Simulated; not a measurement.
Es+, 98 electrons, occupied as [Rn] 5f11 7s1. Method: Dirac Kohn-Sham, Wu-Cohen GGA, spin-unpolarised, spherical densities, finite nucleus; open shells fill j = l - 1/2 first; Fermi nuclear charge, rms radius 5.85 fm (estimated from 0.836 A^(1/3) + 0.57 fm); computed with a radial shooting solver on a logarithmic mesh with Libxc functionals.

Unscreened Slater integrals over Kohn-Sham orbitals (hartree). Large and small components are both included.

\begin{tabular}{lr}
integral & value \\ \hline
F0(7s1/2,7s1/2) & 0.25624 \\
F0(7s1/2,5f7/2) & 0.32417 \\
G3(7s1/2,5f7/2) & 0.019763 \\
F0(7s1/2,5f5/2) & 0.32528 \\
G3(7s1/2,5f5/2) & 0.018028 \\
F0(7s1/2,6p3/2) & 0.31265 \\
G1(7s1/2,6p3/2) & 0.041286 \\
F0(5f7/2,5f7/2) & 0.77862 \\
F2(5f7/2,5f7/2) & 0.37774 \\
F4(5f7/2,5f7/2) & 0.24427 \\
F6(5f7/2,5f7/2) & 0.17858 \\
F0(5f7/2,5f5/2) & 0.79325 \\
F2(5f7/2,5f5/2) & 0.38573 \\
F4(5f7/2,5f5/2) & 0.24975 \\
G2(5f7/2,5f5/2) & 0.38510 \\
G4(5f7/2,5f5/2) & 0.24943 \\
G6(5f7/2,5f5/2) & 0.18249 \\
F0(5f7/2,6p3/2) & 0.59945 \\
F2(5f7/2,6p3/2) & 0.25445 \\
G2(5f7/2,6p3/2) & 0.16481 \\
G4(5f7/2,6p3/2) & 0.12053 \\
F0(5f5/2,5f5/2) & 0.80858 \\
F2(5f5/2,5f5/2) & 0.39453 \\
F4(5f5/2,5f5/2) & 0.25587 \\
F0(5f5/2,6p3/2) & 0.60576 \\
F2(5f5/2,6p3/2) & 0.25218 \\
G2(5f5/2,6p3/2) & 0.15698 \\
G4(5f5/2,6p3/2) & 0.11580 \\
F0(6p3/2,6p3/2) & 0.52621 \\
F2(6p3/2,6p3/2) & 0.28594 \\
\end{tabular}

Run time: the calculation behind this took 0.28 s (wall time) on one thread of Arm Neoverse N1. The host was shared, so the time is rough.
